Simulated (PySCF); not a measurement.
The PySCF input:
```python
from pyscf import gto, scf

mol = gto.Mole()
mol.atom = '''
    Cl    1.06790000    0.00000000    0.00000000
    Br   -1.06790000    0.00000000    0.00000000
'''
mol.basis = 'def2-sv(p)'
mol.charge = -1
mol.spin = 1
mol.verbose = 3
mol.build()

mf = scf.UHF(mol)
mf = mf.density_fit(auxbasis='def2-universal-jkfit')
mf.kernel()
```

Q: Give the <S^2> at the level DF-HF/def2-SV(P) (PySCF).

A: 0.760

Q: Predict the HOMO energy from DF-HF/def2-SV(P).

A: -0.78 eV

Q: Estimate the number of basis functions that DF-HF/def2-SV(P) returns for this input.

A: 50

These values belong to the state on which the SCF converged, which isn't shown to be the lowest.
